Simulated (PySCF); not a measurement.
Predicted microwave data (PBE0/def2-SVPD in PySCF (dipole) on a GFN2-xTB geometry, gas phase) for one isomer of C5H6F3NO:

| Item | Value |
| --- | --- |
| Rotational constants | A = 2567, B = 965.7, C = 826.9 MHz |
| Dipole components | \|μa\| = 4.61 D, \|μb\| = 1.14 D, \|μc\| = 0.12 D |
| Inertial defect | -109.02 u·Å² |
| κ | -0.84 |

Problem. Which structure is it? (One computed conformer of each.)
A. `[H]/[N:3]=[C:2](\[CH3:1])[CH2:4][C:5](=[O:6])[C:7]([F:8])([F:9])[F:10]` with C1–C2–C4–C5 -75°, C2–C4–C5–O6 103°
B. `[F:1][C:2]([F:3])([F:4])[O:5][C@H:6]1[CH:7]=[N:8][CH2:9][CH2:10]1` with C2–O5–C6–C7 161°, O5–C6–C7–N8 128°, C7–N8–C9–C10 -7°, N8–C9–C10–C6 11°, O5–C6–C10–C9 -128°
C. `[H]/[N:1]=[C:2]1\[CH2:3][CH2:4][C@@H:5]1[O:6][C:7]([F:8])([F:9])[F:10]` with C4–C5–O6–C7 -168°
D. `[CH3:1][NH:2][C:3](=[O:4])/[CH:5]=[CH:6]\[C:7]([F:8])([F:9])[F:10]` with C1–N2–C3–O4 -3°, N2–C3–C5–C6 -59°

Solution. C. It is [H]/N=C1\CC[C@@H]1OC(F)(F)F, an asymmetric top, point group C1. The candidates at the same level (rigid rotor, commonest isotopes):

| SMILES | A (MHz) | B (MHz) | C (MHz) | μa (D) | μb (D) | μc (D) | Δ (u·Å²) | point group | rotor |
| --- | --- | --- | --- | --- | --- | --- | --- | --- | --- |
| [H]/N=C1\CC[C@@H]1OC(F)(F)F | 2567 | 965.7 | 826.9 | 4.61 | 1.14 | 0.12 | -109.02 | C1 | asymmetric top |
| FC(F)(F)O[C@H]1C=NCC1 | 3236 | 782.3 | 724.5 | 1.24 | 1.02 | 1.04 | -104.61 | C1 | near-prolate asymmetric top |
| CNC(=O)/C=C\C(F)(F)F | 2334 | 906.1 | 784.9 | 0.45 | 0.92 | 2.85 | -130.37 | C1 | asymmetric top |
| [H]/N=C(\C)CC(=O)C(F)(F)F | 2070 | 1042 | 880.2 | 3.35 | 0.45 | 0.17 | -154.76 | C1 | asymmetric top |

`CNC(=O)/C=C\C(F)(F)F` has A 9 % too low; `[H]/N=C(\C)CC(=O)C(F)(F)F` has A 19 % too low; `FC(F)(F)O[C@H]1C=NCC1` has A 26 % too high. No structure here is proved a minimum.

Timing: 4 timed runs behind this (TDDFT PBE0/def2-SVPD; inputs of 16 atoms) took 67 s to 2.1 min of wall time each, on one thread of various Arm Neoverse and Intel Xeon processors. The hosts were shared with other jobs.
